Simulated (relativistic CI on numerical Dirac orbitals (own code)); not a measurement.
Calculated at this level of theory: Dirac-Coulomb-Breit CI, KLI orbitals optimised for each configuration, model QED, unscaled Slater integrals (own radial code, finite nucleus).

CI space (outside the closed core 1s2): 2s2 2p2, 2s 2p3, 2p4, 2s2 2p 3s, 2p3 3s, 2s2 2p 3p, 2p3 3p, 2p3 3d, 2s2 2p 3d, 2s 2p2 3s, 2s 2p2 3p, 2s 2p2 3d, 2s2 2p 4s, 2s2 2p 4p, 2s2 2p 4d, 2s2 2p 4f, 2s2 3s2, 2s2 3s 3p, 2s2 3s 3d, 2s2 2p 5s, 2s 2p2 4s, 2s2 3p2, 2s2 2p 5p, 2s2 2p 5d, 2s2 2p 5f, 2s2 2p 5g, 2s 2p2 4p, 2s2 3p 3d, 2s 2p2 4d, 2s 2p2 4f, 2s 2p 3s2, 2s2 3d2, 2s 2p 3s 3p, 2s 2p 3s 3d, 2s 2p 3p2, 2s 2p 3p 3d. Levels of other configurations are missing.

At this charge energies of transitions that change n are usually good to better than 1 %, and those within a shell (Δn = 0) to a few per cent.

Outline of the computed level scheme of Rn LXXXI. Lowest level of each configuration: 2s2 2p2 3P_0 at 0.0 eV; 2s 2p3 3P°_2 at 3264.9 eV; 2p4 3P_2 at 6686.2 eV; 2s2 2p 3s 3P°_0 at 14952.7 eV; 2s2 2p 3p 3D_1 at 15065.4 eV; 2s 2p2 3s 5P_1 at 15317.6 eV; 2s 2p2 3p 3P°_1 at 15441.7 eV; 2s2 2p 3d 3F°_2 at 16019.6 eV; 2s 2p2 3d 3D_1 at 16387.1 eV.

Some strong electric-dipole decays among the lowest 45 levels: 2s2 2p 3d 3D°_1 → 2s2 2p2 3P_0 (3.8e+15 s⁻¹); 2s 2p2 3d 3D_3 → 2s 2p3 3P°_2 (2.9e+15 s⁻¹); 2s2 2p 3d 3F°_3 → 2s2 2p2 1D_2 (2.9e+15 s⁻¹); 2s 2p2 3d 3D_2 → 2s 2p3 1P°_1 (2.6e+15 s⁻¹); 2s2 2p 3d 3P°_2 → 2s2 2p2 3P_1 (2.5e+15 s⁻¹); 2s 2p2 3p 3P°_1 → 2s2 2p2 3P_0 (1.0e+15 s⁻¹); 2s 2p2 3p 3D°_1 → 2s2 2p2 3P_0 (9.2e+14 s⁻¹); 2s2 2p 3s 3P°_0 → 2s2 2p2 3P_1 (5.2e+14 s⁻¹).

LS names give the leading component of a level, which can be under half, so a name can repeat, a term be missing and a line seem to break the LS rules.

Timing: the run behind this took 4.3 s (wall time) on one thread (processor not recorded).
